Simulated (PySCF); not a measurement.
Species: (OMe)3Zr-NH-SiH3, C3H13NO3SiZr (singlet state).
Bonds: Zr1–O2, Zr1–O4, Zr1–O6, Zr1–N8, O2–C3, O4–C5, O6–C7, N8–Si9. Hydrogens: H10, H11, H12 on C3; H13, H14, H15 on C5; H16, H17, H18 on C7; H19 on N8; H20, H21, H22 on Si9.

Theory: PBE0-D3(BJ)/def2-SVP geometry optimisation, gas phase, def2 core potentials past Kr in PySCF.

**Question.** What internal coordinates does the optimisation give?

**Answer.** 
```tsv
bond	length (bohr)
Zr1–O2, Zr1–O4, Zr1–O6	3.643
Zr1–N8	3.914
O2–C3, O4–C5, O6–C7	2.609
C3–H10 and 8 like bonds	2.089
N8–Si9	3.276
N8–H19	1.927
Si9–H20, Si9–H21, Si9–H22	2.835
```

Bonds in one row agree within 0.02 bohr and their mean is given. A selection of angles:
```tsv
angle	degrees
O2–Zr1–O4	113.0
O2–Zr1–O6	111.1
O2–Zr1–N8	106.3
O4–Zr1–O6	109.4
O4–Zr1–N8	108.1
O6–Zr1–N8	108.9
Zr1–O2–C3	170.0
O2–C3–H10	110.8
H10–C3–H11	107.6
Zr1–O4–C5	174.2
Zr1–N8–Si9	125.6
Zr1–N8–H19	119.5
Si9–N8–H19	114.9
N8–Si9–H20	106.6
N8–Si9–H21	113.8
H20–Si9–H21	108.0
```

Dihedral angles: O2–Zr1–N8–Si9 170° (antiperiplanar).

N8 (nitrogen bonded to Si, Zr and H) is planar (angles 125.6°, 119.5° and 114.9°, sum 360.0°, 0.01 Å off the plane of its three neighbours). All 3 C–O bonds measure 1.380 to 1.382 Å. Zr1 (zirconium bonded to N and 3 O) is tetrahedral (angles from 106.3° to 113.0°). All 3 O–Zr bonds measure 1.927 to 1.929 Å. Si9 (silicon bonded to N and 3 H) is distorted tetrahedral (angles from 106.6° to 113.8°).

Point group: C1 (no symmetry element, even within 0.4 Å). Not checked by PBE0-D3(BJ)/def2-SVP frequencies.

The PBE0-D3(BJ)/def2-SVP geometry optimisation behind this (22 atoms in its input) needed 43 min of wall time on one thread of Intel Xeon at 2.5 GHz, with a peak memory of 1.3 GiB. The host was shared with other jobs, which can slow a run.
